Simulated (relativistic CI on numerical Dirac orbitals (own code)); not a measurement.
## Electric-dipole lines of Th XVI

Method of calculation: Dirac-Coulomb-Breit CI, orbitals from a KLI potential per configuration, QED by a radiative potential, unscaled Slater integrals (own radial code, finite nucleus).

CI space (outside the closed core [Kr] 4d10): 4f14 5s2 5p6 5d7, 4f14 5s2 5p6 5d6 5f, 4f14 5s2 5p5 5d8, 4f14 5s2 5p6 5d6 6s, 4f14 5s2 5p4 5d9, 4f14 5s2 5p6 5d6 6p, 4f14 5s2 5p6 5d6 5g, 4f14 5s2 5p6 5d5 6s2, 4f14 5s 5p6 5d8, 4f14 5s2 5p6 5d5 5f 6s, 4f14 5s2 5p6 5d6 6d, 4f14 5s2 5p6 5d5 6p2, 4f14 5s2 5p6 5d6 7s, 4f14 5p6 5d9, 4f14 5s 5p5 5d9, 4f13 5s2 5p6 5d8. Levels of other configurations are missing.

| λ vac (Å) | Lower | Upper | A (s⁻¹) | gf | Branching (%) |
| --- | --- | --- | --- | --- | --- |
| 113.37 | 4f14 5s2 5p6 5d7 4F_9/2 [1] | 4f14 5s2 5p5 5d8 2H°_11/2 [167] | 1.99e+10 | 4.61e-01 | 87.9 |
| 114.06 | 4f14 5s2 5p6 5d7 4F_9/2 [1] | 4f14 5s2 5p6 5d6 6p 4G°_11/2 [158] | 3.08e+10 | 7.20e-01 | 88.6 |
| 114.26 | 4f14 5s2 5p6 5d7 2P_3/2 [2] | 4f14 5s2 5p6 5d6 5f 2D°_5/2 [187] | 1.07e+10 | 1.26e-01 | 53.3 |
| 114.37 | 4f14 5s2 5p6 5d7 4F_9/2 [1] | 4f14 5s2 5p6 5d6 5f 4G°_11/2 [155] | 1.03e+10 | 2.43e-01 | 81.1 |
| 114.39 | 4f14 5s2 5p6 5d7 4F_9/2 [1] | 4f14 5s2 5p6 5d6 5f 4F°_9/2 [154] | 1.57e+10 | 3.08e-01 | 81.5 |
| 114.53 | 4f14 5s2 5p6 5d7 4F_9/2 [1] | 4f14 5s2 5p6 5d6 6p 4F°_9/2 [153] | 2.98e+10 | 5.86e-01 | 84.7 |
| 115.33 | 4f14 5s2 5p6 5d7 2P_3/2 [2] | 4f14 5s2 5p6 5d6 6p 2F°_5/2 [173] | 1.85e+10 | 2.22e-01 | 72.0 |
| 116.63 | 4f14 5s2 5p6 5d7 4F_9/2 [1] | 4f14 5s2 5p6 5d6 6p 6P°_7/2 [130] | 2.70e+10 | 4.41e-01 | 74.5 |
| 117.86 | 4f14 5s2 5p6 5d7 4F_9/2 [1] | 4f14 5s2 5p6 5d6 5f 4G°_11/2 [119] | 1.39e+10 | 3.48e-01 | 99.3 |
| 118.76 | 4f14 5s2 5p6 5d7 4F_9/2 [1] | 4f14 5s2 5p6 5d6 5f 4F°_9/2 [112] | 5.44e+09 | 1.15e-01 | 84.4 |
| 118.83 | 4f14 5s2 5p6 5d7 2D_5/2 [3] | 4f14 5s2 5p6 5d6 5f 4F°_7/2 [147] | 7.58e+09 | 1.28e-01 | 86.3 |
| 121.16 | 4f14 5s2 5p6 5d7 4F_9/2 [1] | 4f14 5s2 5p6 5d6 5f 6F°_9/2 [92] | 8.82e+09 | 1.94e-01 | 92.7 |
| 508.15 | 4f14 5s2 5p6 5d6 6s 4H_13/2 [32] | 4f14 5s2 5p5 5d8 2H°_11/2 [167] | 1.09e+09 | 5.05e-01 | 4.8 |
| 522.19 | 4f14 5s2 5p6 5d6 6s 4H_13/2 [32] | 4f14 5s2 5p6 5d6 6p 4G°_11/2 [158] | 1.51e+09 | 7.39e-01 | 4.3 |
| 526.57 | 4f14 5s2 5p6 5d6 6s 4G_11/2 [31] | 4f14 5s2 5p6 5d6 6p 4F°_9/2 [153] | 2.79e+09 | 1.16e+00 | 7.9 |
| 528.70 | 4f14 5s2 5p6 5d6 6s 6D_9/2 [20] | 4f14 5s2 5p6 5d6 6p 4F°_9/2 [77] | 2.79e+09 | 1.17e+00 | 55.1 |
| 528.70 | 4f14 5s2 5p6 5d6 6s 4H_13/2 [32] | 4f14 5s2 5p6 5d6 5f 4G°_11/2 [155] | 1.71e+09 | 8.58e-01 | 13.4 |
| 529.40 | 4f14 5s2 5p6 5d6 6s 6D_7/2 [25] | 4f14 5s2 5p6 5d6 6p 6F°_7/2 [122] | 1.94e+09 | 6.53e-01 | 18.4 |
| 529.94 | 4f14 5s2 5p6 5d6 6s 6D_9/2 [20] | 4f14 5s2 5p6 5d6 6p 4D°_7/2 [76] | 4.15e+09 | 1.40e+00 | 51.3 |
| 533.38 | 4f14 5s2 5p6 5d6 6s 6D_9/2 [26] | 4f14 5s2 5p6 5d6 6p 6P°_7/2 [130] | 1.97e+09 | 6.74e-01 | 5.4 |
| 535.12 | 4f14 5s2 5p6 5d6 6s 6D_9/2 [26] | 4f14 5s2 5p6 5d6 5f 6G°_9/2 [128] | 1.19e+09 | 5.13e-01 | 17.3 |
| 539.27 | 4f14 5s2 5p6 5d6 6s 6D_7/2 [25] | 4f14 5s2 5p6 5d6 6p 6D°_5/2 [117] | 3.54e+09 | 9.27e-01 | 30.2 |
| 542.63 | 4f14 5s2 5p6 5d6 6s 6D_9/2 [26] | 4f14 5s2 5p6 5d6 5f 6G°_9/2 [126] | 8.66e+08 | 3.82e-01 | 15.6 |
| 546.82 | 4f14 5s2 5p6 5d6 6s 4H_13/2 [32] | 4f14 5s2 5p6 5d6 6p 2I°_13/2 [146] | 1.87e+09 | 1.17e+00 | 40.0 |
| 547.18 | 4f14 5s2 5p6 5d6 6s 4P_5/2 [22] | 4f14 5s2 5p6 5d6 6p 4P°_3/2 [84] | 3.57e+09 | 6.42e-01 | 79.2 |
| 556.83 | 4f14 5s2 5p6 5d6 6s 4H_13/2 [32] | 4f14 5s2 5p6 5d6 5f 4G°_11/2 [139] | 8.65e+08 | 4.82e-01 | 24.0 |
| 557.76 | 4f14 5s2 5p6 5d6 6s 6D_9/2 [26] | 4f14 5s2 5p6 5d6 6p 6F°_7/2 [122] | 1.28e+09 | 4.79e-01 | 12.1 |
| 558.66 | 4f14 5s2 5p6 5d6 6s 2G_9/2 [33] | 4f14 5s2 5p6 5d6 6p 4F°_9/2 [153] | 1.03e+09 | 4.80e-01 | 2.9 |
| 564.30 | 4f14 5s2 5p6 5d6 6s 4D_7/2 [29] | 4f14 5s2 5p6 5d6 6p 6P°_7/2 [130] | 1.10e+09 | 4.22e-01 | 3.0 |
| 576.39 | 4f14 5s2 5p6 5d6 6s 4D_7/2 [21] | 4f14 5s2 5p6 5d6 6p 4D°_7/2 [76] | 1.21e+09 | 4.82e-01 | 15.0 |

Terms are leading LS components. Brackets give the number of a level in order of energy, since labels repeat. The list gives strong lines, with weight on those to low levels, without lines whose two gauges differ by over a factor of 2.5, among the lowest 200 of 2896 levels, so that lines to higher ones, which can be the strongest, are missing. Levels whose partners in the same complex of configurations lie outside the list can be far off, and so can their lines. Rates are taken at the computed energies, electric ones in the length gauge.

At this charge energies of transitions that change n are usually good to better than 1 %, and those within a shell (Δn = 0) to a few per cent. Terms inside the open d or f shell come out 10 to 20 % too wide with unscaled integrals. Levels and lines within the n = 5 or 6 shells can be off by up to 10 % or somewhat more, and those that change n by about 2 %, since core polarisation is missing.

LS names give the leading component of a level, which can be under half, so a name can repeat, a term be missing and a line seem to break the LS rules.

The calculation behind this took 2.9 s of wall time on one thread (processor not recorded).
